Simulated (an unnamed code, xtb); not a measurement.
One start relaxed at several levels (xtb for GFN2-xTB, else the unnamed code in def2-TZVP with def2 ECPs; the unnamed code runs restricted): Hf(OH)4 (intended: SMILES [OH][Hf]([OH])([OH])[OH]), all coordinates scaled by 1.25.

```xyz
9

Hf     0.2493    -0.0647    -0.1316
O     -0.0693     0.3643    -2.4079
H     -0.9687     1.1294    -2.6484
O      0.6472     1.8694     1.1153
H     -0.3387     2.1585     1.7481
O     -1.8797    -0.7732     0.5322
H     -2.1637    -1.8429     0.0535
O      1.8667    -1.6417     0.4716
H      2.6569    -1.1993     1.2671
```
Charge 0, spin multiplicity 1.

Bonds are judged by distance (1.2 times the sum of covalent radii, 1.32 for bridging hydrogen, 1.5 where pieces are held stiffly; atoms across a flat four-ring of two O, N, S or halogen bridges, and doubly bridged s-block atoms, are not joined).

```tsv
level	first stationary point	lowering from it (kcal/mol)	final structure	point group	Hf–O bonds (Å)	O–H bonds (Å)	lowest mode (cm⁻¹)	rough cost (core-s, shared machine)
GFN2-xTB	minimum	0.0	intact Hf(OH)4 (bonds: 4 Hf–O, 4 H–O); Hf–O–H strongly bent, which brings each H within the distance limit of Hf without a true bond	S4	1.873	0.965	71	-
PBE	minimum	0.0	intact Hf(OH)4 (bonds: 4 Hf–O, 4 H–O); Hf–O–H much wider	C1	1.954 to 1.960	0.963	73	200
PBE0	minimum	0.0	intact Hf(OH)4 (bonds: 4 Hf–O, 4 H–O); Hf–O–H much wider	S4	1.936	0.951	91	300
```

Spin–orbit coupling is left out, which matters for heavy atoms.
